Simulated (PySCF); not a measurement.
Symmetry of computed structures. Computed, not measured: PySCF, PBE0-D3(BJ)/def2-SVP geometry optimisation, gas phase. The symmetry is that of the one conformer found, every atom within 0.08 Å of its image; none is proved a minimum here. The geometries of the anions come from a basis without diffuse functions.

**Question.** What symmetry has `[CH3:1][CH:2]([CH3:3])[c:4]1[cH:5][cH:6][cH:7][cH:8][n:9]1` with C1–C2–C4–C5 118°?

**Answer.** Cs; near-prolate asymmetric top; symmetry number 1; 2 operations, which sort the 20 atoms into 16 sets; dipole 1.73 D, in the ab plane, which is the mirror; A, B, C = 3425, 1134, 1043 MHz; heavy atoms equivalent by symmetry: C1/C3.

**Question.** What symmetry has `BrC1=CCC=N1`?

**Answer.** Cs; near-prolate asymmetric top; symmetry number 1; 2 operations, which sort the 10 atoms into 9 sets; dipole 3.49 D, in the ab plane, which is the mirror; A, B, C = 8580, 1318, 1150 MHz.

**Question.** `[CH3:1][CH2:2][c:3]1[cH:4][cH:5][c:6]([NH2:7])[cH:8][cH:9]1` with C1–C2–C3–C4 88°: symmetry, top, dipole?

**Answer.** Cs; near-prolate asymmetric top; symmetry number 1; 2 operations, which sort the 20 atoms into 13 sets; dipole 1.65 D, in the ac plane, which is the mirror; A, B, C = 4404, 946.6, 837.6 MHz; heavy atoms equivalent by symmetry: C4/C9, C5/C8.

**Question.** [Ga(OH)4]-, `[OH][Ga-]([OH])([OH])[OH]`: symmetry, top, dipole?

**Answer.** S4; oblate symmetric top; symmetry number 2; 4 operations, which sort the 9 atoms into 3 sets; dipole about the centre of mass forbidden by symmetry (computed 0.06 D); A, B, C = 3312, 3310, 2867 MHz.

Timing: 4 timed runs behind this (PBE0-D3(BJ)/def2-SVP geometry optimisation; inputs of 9 to 20 atoms) took 22 s to 2.8 min of wall time each, on one thread of various AMD EPYC and Arm Neoverse processors. The hosts were shared with other jobs, which can slow a run.
